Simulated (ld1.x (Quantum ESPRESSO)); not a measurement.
# Building the RRKJ potential for tellurium (LDA (PZ), scalar-relativistic).

ld1.x (Quantum ESPRESSO) 7.5 input, shortened:

```
&input
   title='Te', zed=52., rel=1, dft='PZ', iswitch=3,
   config='[Kr] 4d10 5s2 5p4'
 /
 &inputp
   pseudotype=2, tm=.false., rho0=0.005, lloc=1,
   nlcc=.true., new_core_ps=.true., rcore=1.80
 /
2
5S  1  0   2.00   0.00  1.80  1.80  0.0
5P  2  1   4.00   0.00  1.95  1.95  0.0
 &test
   configts(1)='5s2 5p4'
 /
```

All-electron outer shells of the reference configuration (LDA (PZ), scalar-relativistic, ld1.x):

```
shell  level (eV)  outermost node (bohr)  outermost maximum (bohr)
   4p     -114.19                   0.38                      0.74
   4d      -41.70                   0.36                      0.81
   5s      -15.36                   0.91                      1.77
   5p       -6.12                   1.00                      2.17
```

Does the generator finish with these settings?

Yes, a potential is produced and its reference levels are reproduced.

Estimate the cutoffs (Ry, on a coarse ladder) from which the occupation-weighted sum of valence levels, in a spherical-Bessel basis at the reference potential, stays within 10 and 1 mRy of its value at 400 Ry.

40 Ry and 50 Ry.

What does a ghost test show?

No extra level below or beside the all-electron valence levels (s, p, d, f tested).

Which valence shell sets the plane-wave cutoff?

5s: its level needs 45 Ry to come within 1 mRy, against 18 Ry for 5p.

Tests: 5s2 5p3; 5s2 5p2; 5s2 5p1; 5s1 5p5; 5s2 5p4.3; 5s1 5p4; 5s0 5p6. Which has the largest error in its energy relative to the reference configuration, and how large is it?

5s2 5p1, with -62 meV (all-electron minus pseudo) on +55.32 eV.

The run behind this needed 2.8 s (wall time) on one thread (processor not recorded).
